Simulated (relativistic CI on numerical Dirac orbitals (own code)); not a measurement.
Calculated levels, Np39+

Computed by Dirac-Coulomb-Breit CI, orbitals from a KLI potential per configuration, QED by a radiative potential, unscaled Slater integrals (own radial code, finite nucleus).

Configuration list (outside the closed core [Ar] 3d10 4p6 4d10): 4s2 4f8, 4s2 4f7 5s, 4s2 4f6 5s2, 4s 4f9, 4f10, 4f9 5s. Levels of other configurations are missing.

The lowest level is 4s2 4f8 5G_6, with 34 % of that term; Hund's rules for 4s2 4f8 give 7F with J = 6, of which the calculation keeps J, while another term leads.

| No. | Configuration | Term | J | E (cm⁻¹) | % | Next component (%) |
| --- | --- | --- | --- | --- | --- | --- |
| 1 | 4s2 4f8 | 5G | 6 | 0.0 | 34 | 32 7F |
| 2 | 4s2 4f8 | 5D | 4 | 15438.7 | 28 | 23 3F |
| 3 | 4s2 4f8 | 3P | 2 | 51158.3 | 25 | 22 5D |
| 4 | 4s2 4f8 | 7F | 5 | 71300.2 | 54 | 25 5G |
| 5 | 4s2 4f8 | 7F | 3 | 85475.8 | 39 | 25 5D |
| 6 | 4s2 4f8 | 5D | 0 | 87556.7 | 32 | 29 3P |
| 7 | 4s2 4f8 | 7F | 6 | 87856.0 | 32 | 19 3K |
| 8 | 4s2 4f8 | 7F | 1 | 105129.4 | 42 | 36 5D |
| 9 | 4s2 4f8 | 3H | 4 | 114796.9 | 22 | 19 5D |
| 10 | 4s2 4f8 | 5L | 10 | 119204.7 | 39 | 38 3M |
| 11 | 4s2 4f8 | 3I | 7 | 125044.7 | 25 | 22 3K |
| 12 | 4s2 4f8 | 3K | 8 | 138371.1 | 31 | 20 5I |
| 13 | 4s2 4f8 | 5H | 5 | 139885.3 | 20 | 16 3H |
| 14 | 4s2 4f8 | 5L | 9 | 145001.1 | 26 | 26 5K |
| 15 | 4s2 4f8 | 5G | 3 | 149132.7 | 20 | 19 3G |
| 16 | 4s2 4f8 | 3H | 6 | 153336.5 | 25 | 16 3I |
| 17 | 4s2 4f8 | 5G | 5 | 155382.8 | 22 | 22 3H |
| 18 | 4s2 4f8 | 3F | 2 | 159927.4 | 36 | 30 5G |
| 19 | 4s2 4f8 | 7F | 4 | 162183.4 | 47 | 20 5D |
| 20 | 4s2 4f8 | 3I | 7 | 165933.3 | 28 | 21 3K |
| 21 | 4s2 4f8 | 7F | 2 | 170443.0 | 34 | 12 3P |
| 22 | 4s2 4f8 | 3H | 6 | 183381.2 | 19 | 14 3K |
| 23 | 4s2 4f8 | 5D | 3 | 183400.1 | 32 | 16 5P |
| 24 | 4s2 4f8 | 5F | 4 | 184237.7 | 25 | 20 5D |
| 25 | 4s2 4f8 | 5P | 2 | 188093.7 | 20 | 17 3P |
| 26 | 4s2 4f8 | 3H | 4 | 191614.5 | 34 | 18 1G |
| 27 | 4s2 4f8 | 3H | 5 | 192824.1 | 24 | 20 7F |
| 28 | 4s2 4f8 | 3K | 8 | 194247.9 | 33 | 26 5K |
| 29 | 4s2 4f8 | 7F | 0 | 195796.8 | 46 | 25 3P |
| 30 | 4s2 4f8 | 5G | 6 | 197847.3 | 24 | 22 3H |
| 31 | 4s2 4f8 | 3P | 2 | 204302.5 | 40 | 20 5F |
| 32 | 4s2 4f8 | 5H | 7 | 209915.7 | 42 | 33 5L |
| 33 | 4s2 4f8 | 5F | 1 | 209971.8 | 36 | 29 3D |
| 34 | 4s2 4f8 | 3G | 5 | 212015.4 | 24 | 13 1H |
| 35 | 4s2 4f8 | 5L | 10 | 217723.1 | 38 | 29 3O |
| 36 | 4s2 4f8 | 5L | 8 | 220060.3 | 45 | 24 5I |
| 37 | 4s2 4f8 | 5L | 9 | 220266.2 | 49 | 19 3M |
| 38 | 4s2 4f8 | 3I | 7 | 225892.9 | 29 | 25 5I |
| 39 | 4s2 4f8 | 5H | 6 | 226283.7 | 39 | 18 3I |
| 40 | 4s2 4f8 | 3D | 3 | 228669.2 | 23 | 17 3F |
| 41 | 4s2 4f8 | 5I | 4 | 228838.2 | 25 | 24 5G |
| 42 | 4s2 4f8 | 3P | 0 | 229415.1 | 44 | 36 5D |
| 43 | 4s2 4f8 | 3F | 3 | 236556.5 | 32 | 24 1F |
| 44 | 4s2 4f8 | 5I | 5 | 237970.4 | 22 | 21 5G |
| 45 | 4s2 4f8 | 3O | 12 | 239128.5 | 68 | 32 1Q |
| 46 | 4s2 4f8 | 5G | 4 | 239570.8 | 20 | 15 5D |
| 47 | 4s2 4f8 | 3N | 11 | 240587.6 | 51 | 49 3O |
| 48 | 4s2 4f8 | 3I | 6 | 241653.5 | 16 | 16 5H |
| 49 | 4s2 4f8 | 3D | 1 | 247407.5 | 64 | 14 5D |
| 50 | 4s2 4f8 | 3M | 8 | 247621.6 | 28 | 27 1L |
| 51 | 4s2 4f8 | 5H | 3 | 247809.6 | 42 | 20 5G |
| 52 | 4s2 4f8 | 5K | 9 | 248431.8 | 38 | 28 3N |
| 53 | 4s2 4f8 | 5G | 6 | 251269.2 | 19 | 18 5I |
| 54 | 4s2 4f8 | 5I | 7 | 254968.4 | 33 | 23 3K |
| 55 | 4s2 4f8 | 5G | 2 | 257107.4 | 28 | 16 3P |
| 56 | 4s2 4f8 | 5G | 3 | 259224.7 | 26 | 16 5P |
| 57 | 4s2 4f8 | 5I | 5 | 260129.2 | 30 | 21 3H |
| 58 | 4s2 4f8 | 5P | 1 | 261570.6 | 36 | 23 5D |
| 59 | 4s2 4f8 | 3G | 4 | 262100.0 | 28 | 19 5D |
| 60 | 4s2 4f8 | 3M | 10 | 262211.3 | 69 | 22 3N |
| 61 | 4s2 4f8 | 3F | 2 | 266772.2 | 38 | 22 5G |
| 62 | 4s2 4f8 | 3H | 4 | 267255.1 | 26 | 17 3G |
| 63 | 4s2 4f8 | 5H | 7 | 271396.3 | 30 | 29 5K |
| 64 | 4s2 4f8 | 3H | 5 | 272798.4 | 32 | 26 3I |
| 65 | 4s2 4f8 | 5H | 4 | 273177.2 | 27 | 19 5G |
| 66 | 4s2 4f8 | 5F | 2 | 274182.9 | 22 | 20 5D |
| 67 | 4s2 4f8 | 3G | 3 | 275164.7 | 22 | 18 3F |
| 68 | 4s2 4f8 | 3K | 8 | 275185.0 | 46 | 33 3L |
| 69 | 4s2 4f8 | 3K | 6 | 276387.4 | 19 | 18 3H |
| 70 | 4s2 4f8 | 5D | 3 | 278565.1 | 40 | 15 7F |

Energies count from the lowest computed level.

The mean weight of the leading LS term, summed over parents, in these 70 levels is 33 %, and that of the leading jj configuration (from the same eigenvectors) 75 %, so the LS labels are nominal.

At this charge energies of transitions that change n are usually good to better than 1 %, and those within a shell (Δn = 0) to a few per cent. Terms inside the open d or f shell come out too wide with unscaled integrals, by 10 to 20 % near the neutral atom and by less at high charge.

LS names give the leading component of a level, which can be under half, so a name can repeat, a term be missing and a line seem to break the LS rules.

Cost: the run behind this took 1.6 s on one thread (processor not recorded).
